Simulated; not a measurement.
Results of a calculation; reference values are marked as such.
Pa V, configuration [Rn] 6d1 (not the ground configuration).

Level of theory: scalar-relativistic Kohn-Sham, exchange-only LDA, spin-polarised, spherical densities, finite nucleus; open shells are filled with parallel spins first (spin-orbit coupling, left out, can overturn this in heavy ions); Fermi nuclear charge, rms radius 5.6995 fm (a radial shooting solver on a logarithmic mesh with Libxc functionals).

Energy parts (Ry):
part                    energy
total              -54329.5917
kinetic             63529.0174
electron-nucleus  -136983.3033
Hartree             20000.5688
exchange             -875.8745

Orbitals (lengths in bohr, moments of r in powers of bohr; <r^-3> diverges for s and p1/2):
| orbital | occ. | eigenvalue (Ry) | <r^-3> |
|---|---|---|---|
| 1s up | 1 | -8293.930 | - |
| 1s down | 1 | -8293.931 | - |
| 2s up | 1 | -1547.039 | - |
| 2s down | 1 | -1547.037 | - |
| 2p up | 3 | -1292.001 | 45300 |
| 2p down | 3 | -1292.000 | 45300 |
| 3s up | 1 | -391.4189 | - |
| 3s down | 1 | -391.4180 | - |
| 3p up | 3 | -320.3823 | 10940 |
| 3p down | 3 | -320.3813 | 10940 |
| 3d up | 5 | -257.3720 | 1229 |
| 3d down | 5 | -257.3706 | 1229 |
| 4s up | 1 | -101.2226 | - |
| 4s down | 1 | -101.2210 | - |
| 4p up | 3 | -77.98677 | 2860 |
| 4p down | 3 | -77.98511 | 2860 |
| 4d up | 5 | -54.16326 | 291.9 |
| 4d down | 5 | -54.16133 | 292.0 |
| 4f up | 7 | -28.76820 | 64.78 |
| 4f down | 7 | -28.76617 | 64.79 |
| 5s up | 1 | -24.71454 | - |
| 5s down | 1 | -24.70927 | - |
| 5p up | 3 | -17.53705 | 672.9 |
| 5p down | 3 | -17.53185 | 672.8 |
| 5d up | 5 | -9.86793 | 55.91 |
| 5d down | 5 | -9.86187 | 55.94 |
| 6s up | 1 | -6.13465 | - |
| 6s down | 1 | -6.10612 | - |
| 6p up | 3 | -4.27826 | 125.9 |
| 6p down | 3 | -4.23084 | 128.2 |
| 6d up | 1 | -2.43136 | 7.656 |
| 6d down | 0 | -2.35627 | 7.869 |

The highest occupied level is 6d up at -33.080 eV. The electron density at the nucleus is 6.27e+06 e/bohr^3 (large components only). Summed over all electrons, <r^2> = 50.66 bohr^2, which gives a Langevin (diamagnetic) susceptibility term of -40.1 x 10^-6 cm^3/mol. The density falls to 0.001 e/bohr^3 at r = 3.68 bohr. The spin density at the nucleus is -14.57 e/bohr^3 (1s -0.06, 2s -0.42, 3s -0.04, 4s 0.19, 5s -0.17, 6s -14.07). Spin moment in Bohr magnetons: 1.

Run on one thread of a shared host, so times are rough (Arm Neoverse N1): 0.38 s of CPU time, 0.38 s wall, 14 iterations on 2228 mesh points.
